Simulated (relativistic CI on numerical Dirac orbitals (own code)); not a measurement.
## Level scheme of Sg³⁸⁺

These numbers are calculated, not measured: Dirac-Coulomb-Breit CI, separate exchange-only KLI orbitals for each configuration, a model potential for QED, unscaled Slater integrals (own radial code, finite nucleus).

CI space (outside the closed core [Kr] 4d10): 4f14 5s2 5p6, 4f14 5s2 5p5 5d, 4f14 5s2 5p5 5f, 4f14 5s 5p6 5d, 4f14 5s2 5p5 5g, 4f14 5s 5p6 5f, 4f14 5s2 5p5 6s, 4f14 5s 5p6 5g, 4f14 5s2 5p5 6p, 4f14 5s2 5p5 6d, 4f14 5s 5p6 6s, 4f13 5s2 5p6 5d, 4f14 5s2 5p5 6f, 4f14 5s 5p6 6p, 4f14 5p6 5d 5f, 4f14 5p6 5d2, 4f14 5p5 5d3, 4f14 5p5 5d2 5f, 4f14 5p5 5d2 5g, 4f14 5p5 5d2 6s, 4f14 5p6 5f2, 4f14 5p5 5d 5f2, 4f14 5p5 5f3, 4f14 5p5 5f2 5g, 4f14 5p5 5f2 6s, 4f14 5p6 5g2, 4f14 5p5 5d 5g2, 4f14 5p5 5f 5g2, 4f14 5p5 5g3, 4f14 5p5 5g2 6s. Double excitations out of closed p, d and f shells are left out; levels of such configurations are missing from the list, as are those of other unlisted configurations, and high levels can miss mixing partners. These lack a partner that the ground configuration has and come out too high: 4f14 5s2 5p5 6p, 4f14 5s2 5p5 6d, 4f13 5s2 5p6 5d, 4f14 5s2 5p5 6f.

```csv
No.,Configuration,Term,J,E (eV),%,Next component (%),Lifetime (s)
1,4f14 5s2 5p6,1S,0,0.000,100,,
2,4f14 5s2 5p5 5d,3P°,0,141.386,100,,
3,4f14 5s2 5p5 5d,3P°,1,145.865,68,31 3D°,6.66e-11
4,4f14 5s2 5p5 5d,3F°,3,147.648,55,37 1F°,1.39e-02
5,4f14 5s2 5p5 5d,3D°,2,148.729,54,19 3F°,7.14e-03
6,4f14 5s2 5p5 5d,3F°,4,174.562,100,,8.78e-06
7,4f14 5s2 5p5 5d,1D°,2,176.663,47,42 3P°,5.45e-06
8,4f14 5s2 5p5 5d,3D°,3,180.957,70,29 1F°,5.27e-06
9,4f14 5s2 5p5 5d,1P°,1,196.073,55,26 3D°,5.52e-13
10,4f14 5s2 5p5 5d,3F°,2,322.730,73,21 1D°,1.57e-08
11,4f14 5s2 5p5 5d,3D°,1,337.313,44,44 1P°,1.70e-13
12,4f14 5s2 5p5 5d,3P°,2,353.487,46,37 3D°,1.53e-08
13,4f14 5s2 5p5 5d,3F°,3,355.251,43,34 1F°,1.53e-08
14,4f14 5s2 5p5 5f,3D,1,361.040,97,3 4f14 5s 5p6 5d 3D,9.84e-13
15,4f14 5s2 5p5 5f,3D,2,365.572,67,31 3F,8.55e-13
16,4f14 5s2 5p5 5f,3G,4,367.171,56,39 1G,6.90e-13
17,4f14 5s2 5p5 5f,3F,3,369.314,55,22 3G,6.76e-13
18,4f14 5s2 5p5 5f,3G,5,372.845,100,,8.89e-13
19,4f14 5s2 5p5 5f,1F,3,374.890,49,39 3D,9.52e-13
20,4f14 5s2 5p5 5f,3F,4,378.309,69,27 1G,8.62e-13
21,4f14 5s2 5p5 5f,1D,2,381.315,64,25 3F,9.80e-13
22,4f14 5s2 5p5 6s,3P°,2,433.572,100,,1.82e-09
23,4f14 5s 5p6 5d,3D,1,433.861,97,3 4f14 5s2 5p5 5f 3D,2.00e-13
24,4f14 5s2 5p5 6s,1P°,1,435.576,66,34 3P°,2.83e-13
25,4f14 5s 5p6 5d,3D,2,435.605,68,29 1D,2.33e-13
26,4f14 5s 5p6 5d,3D,3,461.780,98,1 4f14 5s2 5p5 5f 3F,2.41e-13
27,4f14 5s 5p6 5d,1D,2,467.702,70,29 3D,2.43e-13
28,4f14 5s2 5p5 6p,3P,1,482.716,49,32 3S,3.77e-13
29,4f14 5s2 5p5 6p,3D,2,483.635,50,34 1D,3.70e-13
30,4f14 5s2 5p5 5f,3G,3,543.826,73,19 1F,6.86e-13
```

Energies count from the lowest computed level; ° marks odd parity; lifetimes are radiative, by E1, M1, E2, M2, E3 decay to levels of this space only; some are left blank where a channel outside the calculation adds to the decay or the decay crosses a small, uncertain gap.

The mean weight of the leading LS term, summed over parents, in these 30 levels is 69 %, and that of the leading jj configuration (from the same eigenvectors) 98 %, so jj coupling describes them better and the LS labels are nominal.

At this charge energies of transitions that change n are usually good to better than 1 %, and those within a shell (Δn = 0) to a few per cent.

LS names give the leading component of a level, which can be under half, so a name can repeat, a term be missing and a line seem to break the LS rules.

The calculation behind this took 6.8 s of wall time on one thread of Intel Xeon 6975P-C (Granite Rapids). The host was shared with other jobs.
